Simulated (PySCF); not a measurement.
A side-by-side comparison of computed properties.

First species: C5H11N3Si.
Numbering: `[CH3:1][CH:2]([CH3:3])[n:4]1[n:5][cH:6][c:7]([SiH3:8])[n:9]1` (hydrogens: H10, H11, H12 on C1; H13 on C2; H14, H15, H16 on C3; H17 on C6; H18, H19, H20 on Si8)

Geometry (GFN2-xTB, Å), atoms numbered from 1 in this order:
```xyz
20
C5H11N3Si angstrom
C     -2.2860   -0.6214   -0.9184
C     -1.5176    0.4641   -0.1699
C     -2.2083    0.8446    1.1370
N     -0.1885   -0.0098    0.1192
N      0.0353   -1.0726    0.8534
C      1.3526   -1.1745    0.8913
C      1.9091   -0.1227    0.1456
Si     3.6892    0.3239   -0.2090
N      0.8844    0.5894   -0.3239
H     -2.3403   -1.5178   -0.3057
H     -3.2937   -0.2820   -1.1405
H     -1.7854   -0.8662   -1.8524
H     -1.3823    1.3464   -0.8039
H     -3.2119    1.2103    0.9387
H     -1.6485    1.6225    1.6514
H     -2.2683   -0.0272    1.7839
H      1.8411   -1.9626    1.4259
H      4.0197    1.5843    0.4578
H      4.5110   -0.7638    0.3313
H      3.8832    0.4457   -1.6538
```

Second species: C8H10NP.
Z-matrix (Å and degrees, GFN2-xTB geometry), rows numbered from 1:
```
C 
C   1  1.3261
C   2  1.4963  1  123.90
P   2  1.8381  1  118.68  3  -179.13
C   4  1.8325  2   97.33  1   116.95
C   5  1.3915  4  121.96  2   126.10
C   6  1.3850  5  118.57  4   177.53
N   7  1.3219  6  123.56  5    -0.36
C   8  1.3227  7  117.89  6    -0.45
C   9  1.3843  8  123.50  7     0.36
H   1  1.0780  2  121.46  3  -179.30
H   1  1.0790  2  122.16  3     0.43
H   3  1.0907  2  110.37  1  -121.82
H   3  1.0906  2  110.16  1   119.36
H   3  1.0880  2  110.90  1    -1.10
H   4  1.4029  2   95.65  1  -148.25
H   6  1.0805  5  120.66  4    -2.71
H   7  1.0826  6  120.91  5   179.34
H   9  1.0825  8  115.55  7  -179.62
H  10  1.0810  5  120.43  4     2.99
```

Levels: PBE0/pcSseg-1 for dipole moment, HOMO energy, LUMO energy and HOMO–LUMO gap; GFN2-xTB for rotational constant A and rotational constant C. Geometries: GFN2-xTB. All species are isolated and taken at one optimised geometry, non-relativistic unless stated. Electronic properties by PySCF.

The conformers computed, where there is a choice (atom-mapped SMILES and torsion angles):
- `[CH3:1][CH:2]([CH3:3])[n:4]1[n:5][cH:6][c:7]([SiH3:8])[n:9]1`: C1–C2–N4–N5 -60°
- `[CH2:1]=[C:2]([CH3:3])[PH:4][c:5]1[cH:6][cH:7][n:8][cH:9][cH:10]1`: C1–C2–P4–C5 117°, C2–P4–C5–C6 126°

(1) Which of the two has the higher rotational constant A, and by how much?

(2) Which has the higher HOMO–LUMO gap?

(3) Which has the higher rotational constant C?

(4) Which has the higher LUMO energy?

(5) Which of the two has the higher HOMO energy, and by how much?

(6) Which of the two has the higher dipole moment, and by how much?

Answers

(1) The first: 3.713 GHz against 2.334 GHz, a difference of 1.379 GHz.

(2) The first: 7.35 eV against 6.06 eV, a difference of 1.29 eV.

(3) The first: 0.685 GHz against 0.676 GHz, a difference of 0.009 GHz.

(4) The first: -0.18 eV against -1.00 eV, a difference of 0.82 eV.

(5) The second: -7.06 eV against -7.53 eV, a difference of 0.47 eV.

(6) The second: 2.32 D against 1.10 D, a difference of 1.22 D.

On the first: The dipole equals about 3.7 × 10⁻³⁰ C·m (1 D = 3.33564 × 10⁻³⁰ C·m).

On the second: In atomic units the dipole is 0.91 e·bohr (1 au = 2.5417 D).

Run times: of two timed runs behind this (PBE0/pcSseg-1 NMR shielding; inputs of 20 atoms), the shorter took 1.9 min of wall time and the longer 2.2 min, on one thread (processor not recorded).
